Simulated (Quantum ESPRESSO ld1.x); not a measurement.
Values are calculated unless marked as measured or tabulated.
Task: The aim is the protactinium ion Pa2+ in [Rn] 5f2 6d1. This ld1.x (Quantum ESPRESSO 7.5) run was made with `OMP_NUM_THREADS=1 ld1.x < ld1.in > ld1.out`. Can the result be used? Name any fault.

```
 &input
    zed=91.0,
    iswitch=1,
    rel=2,
    dft='BLYP',
    config='[Rn] 5f2 6d1',
    lsmall=.true.,
    dx=0.002,
    prefix='ld1',
    max_out_wfc=37,
    file_charge='ld1.rho',
 /
```

Output (excerpt):

```
     Program LD1 v.7.5 starts

 %%%%%%%%%%%%%%%%%%%%%%%%%%%%%%%%%%%%%%%%%%%%%%%%%%%%%%%%%%%%%%%%%%%%%%%%%%%%%%
     Error in routine do_mesh (1):
     ndmx is too small
 %%%%%%%%%%%%%%%%%%%%%%%%%%%%%%%%%%%%%%%%%%%%%%%%%%%%%%%%%%%%%%%%%%%%%%%%%%%%%%

     stopping ...
```

Result: No (refused). The line at issue: dx=0.002. The program stops in do_mesh with "ndmx is too small": the mesh holds 3500 points at most, so dx, xmin and rmax must fit that. The sound input gives -27302.66 hartree.
